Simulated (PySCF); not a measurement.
**How many f electrons in CmCl?**

Unrestricted PBE0; PySCF, spin-free X2C with a Gaussian nucleus, basis sets Cm ANO-RCC-VDZP, Cl ANO-RCC-VDZP. The search starts from ions with several 5f fillings and holds each by maximum overlap.

The lowest solution has 2Ms+1 = 8, about 7.1 5f electrons, near 2.48 Å.

The lowest solution of each spin and filling, followed along the bond (rough minima from three points):

| 2Ms+1 | 5f population | ⟨S²⟩ at the start | R at minimum (Å) | Te (eV) |
| --- | --- | --- | --- | --- |
| 8 | 7.09 | 15.77 | 2.48 | 0.00 |
| 10 | 7.03 | 24.76 | 2.52 | 0.63 |
| 6 | 7.75 | 10.04 | 2.57 | 1.61 |

Solutions at the starting distance of 2.480 Å, counted from the lowest; the search is not exhaustive:

| 2Ms+1 | 5f population | E (eV) | ⟨S²⟩ | ⟨Lz²⟩ | μ (D) |
| --- | --- | --- | --- | --- | --- |
| 8 | 7.09 | 0.00 | 15.77 | 0.0 | -3.35 |
| 10 | 7.03 | 0.63 | 24.76 | 4.0 | -4.86 |
| 10 | 7.04 | 1.10 | 24.76 | 1.0 | -3.44 |
| 8 | 8.01 | 1.40 | 15.76 | 4.0 | -5.17 |
| 8 | 8.01 | 1.47 | 15.76 | 9.0 | -4.93 |
| 6 | 7.75 | 1.65 | 10.04 | 4.0 | -4.61 |
| 6 | 7.98 | 1.75 | 9.75 | 7.0 | -4.71 |
| 6 | 8.00 | 1.77 | 9.75 | 8.9 | -4.66 |
| 6 | 7.15 | 2.59 | 9.77 | 11.4 | -3.43 |
| 8 | 6.15 | 6.99 | 15.85 | 8.0 | -2.04 |

Partly filled real f orbitals mix terms, so no term symbols are given. A positive dipole means Cm(−)Cl(+).

Spin–orbit coupling is left out, which matters for elements this heavy, above all for dissociation energies. Counting both spins, an empty level lies below a filled one in some of these solutions, because spin and occupation are held. The state is the lowest single determinant that the PBE0 search found; with open d or f shells the true ground state can be another one.

Timing: a run of the PySCF calculation behind this (2 atoms in its input) took 9.3 min of wall time on 2 threads of Intel Xeon Platinum 8259CL (Skylake/Cascade Lake). The host was shared with other jobs.
